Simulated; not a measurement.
Reaction (cleavage of the Si–Al bond): `[NH2][Al]([SiH3])[CH2][SiH3]` + `NC=O` → `O=CN[SiH3]` + `[NH2][AlH][CH2][SiH3]`

Calculated with an electronic-structure code (gas phase, PBE0-D4/def2-TZVP geometries, no zero-point term in ΔE). CBS: MP2 limit from def2 TZ/QZ plus the TZ coupled-cluster correction, frozen cores. This one scheme is used for every species. DFT in def2-TZVPP. Each species was taken in one conformer, which may not be the lowest.

`[NH2][Al]([SiH3])[CH2][SiH3]`:

Cartesian coordinates in Å:
```
N -0.127 1.713 -1.145
Al -0.363 0.546 0.162
Si -2.549 0.493 1.269
C 1.136 -0.623 0.618
Si 1.942 -1.409 -0.865
H -0.822 2.368 -1.464
H 0.715 1.807 -1.691
H -3.186 -0.852 1.154
H -3.507 1.485 0.700
H -2.433 0.782 2.729
H 0.804 -1.403 1.311
H 1.891 -0.027 1.145
H 2.486 -0.358 -1.772
H 0.947 -2.202 -1.642
H 3.066 -2.320 -0.510
```

`NC=O`:

```xyz
6

N    -0.392   -0.510    0.256
C     0.376    0.482   -0.246
O     1.358    0.319   -0.927
H    -0.149   -1.467    0.062
H    -1.199   -0.310    0.817
H     0.005    1.486    0.037
```

`O=CN[SiH3]`:

Cartesian coordinates in Å:
```
O 0.973 -0.612 -1.605
C 0.417 -1.227 -0.724
N -0.207 -0.614 0.312
Si -0.211 1.145 0.386
H 0.378 -2.332 -0.703
H -0.646 -1.200 1.004
H 1.168 1.671 0.490
H -0.906 1.720 -0.787
H -0.968 1.449 1.627
```

`[NH2][AlH][CH2][SiH3]`:

Cartesian coordinates in Å:
```
N 0.420 -2.160 0.059
Al 0.780 -0.721 1.020
C 0.559 1.028 0.181
Si -1.055 1.233 -0.723
H 0.085 -2.153 -0.891
H 0.505 -3.107 0.391
H 1.259 -0.933 2.515
H 1.374 1.174 -0.539
H 0.659 1.813 0.938
H -1.217 2.581 -1.338
H -2.204 1.019 0.201
H -1.165 0.226 -1.816
```

```tsv
level	ΔE (eV)
PBE0	-0.25
HF/def2-TZVPP	-0.58
```

(1) What does CCSD(T)/CBS give? (Best estimate.)

Largest T1 diagnostic among the species: 0.016.

## Answers

(1) Computed: -0.45 eV. The listed levels differ from it by 0.20, -0.13 eV.

In def2-TZVPP, CCSD(T) changes the Hartree–Fock value by +0.14 eV (the triples alone add +0.02 eV) and MP2 changes it by +0.06 eV. From PBE to PBE0 (25 % exact exchange), in def2-TZVPP and without D4, ΔE moves by −0.06 eV.

CCSD(T)/CBS has its own doubt, a few kJ/mol and more with outer-core shells, so smaller differences from it don't rank the levels.

Wall-clock times of runs on species here (6 to 15 atoms): PBE0-D4/def2-TZVPP single point (4 runs), 0.3 to 3.6 s each on 2 to 4 threads, plus one NVIDIA H100 GPU for one of the runs; CCSD(T)/def2-TZVPP single point (4 runs), 1.8 to 81 s each on 2 to 4 threads, plus one NVIDIA H100 GPU for one of the runs; PBE0-D4/def2-TZVP relaxation (4 runs), 1.9 s to 1.9 min each on 2 to 4 threads, plus one NVIDIA H100 GPU for one of the runs; PBE0-D4/def2-TZVP vibrational analysis (3 runs), 7 s to 2.4 min each on 2 to 4 threads. They ran on various AMD EPYC and Arm Neoverse processors. The hosts and some GPUs were shared, so the times are rough. The program was a development build.
